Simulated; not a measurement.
Results of a calculation; reference values are marked as such.
Species: Rf73+. Configuration: [Ar] 3d10 4s2 4p1.

Code: a radial shooting solver on a logarithmic mesh with Libxc functionals. Model: scalar-relativistic Kohn-Sham, SCAN, spin-unpolarised, spherical densities, finite nucleus; meta-GGA in the generalised Kohn-Sham scheme; Fermi nuclear charge, rms radius 5.95 fm (estimated from 0.836 A^(1/3) + 0.57 fm).

Energy parts (hartree):
total: -33358.0447
kinetic: 42888.0588
electron-nucleus: -80545.8436
Hartree: 4690.0276
exchange-correlation: -390.2876

Orbitals (lengths in bohr, moments of r in powers of bohr):
orbital,occ.,eigenvalue (hartree),<r>
1s,2,-5986.108,0.01124
2s,2,-1325.112,0.04701
2p,6,-1082.979,0.04563
3s,2,-474.5089,0.1201
3p,6,-407.7656,0.1263
3d,10,-362.7504,0.1152
4s,2,-234.1383,0.2373
4p,1,-209.1407,0.2520

The highest occupied level is 4p at -5691.0 eV. The density falls to 0.001 e/bohr^3 at r = 0.63 bohr. The electron density at the nucleus is 1.952e+07 e/bohr^3 (large components only). For comparison, the ionisation energy in NIST's Atomic Spectra Database is 6200 eV (theoretical). In exact Kohn-Sham theory the highest level is minus the ionisation energy, but local and semilocal functionals leave it too shallow, through self-interaction and a potential that decays too fast; potentials with the right tail come closer. Summed over all electrons, <r^2> = 0.5180 bohr^2, which gives a Langevin (diamagnetic) susceptibility term of -0.41 x 10^-6 cm^3/mol.

Beside tabulated values, note that spin-unpolarised runs miss the spin-polarisation part of the exchange energy of open shells, and scalar-relativistic runs lack spin-orbit coupling.

Timing: the calculation behind this took 0.1 s of wall time on one thread (processor not recorded).
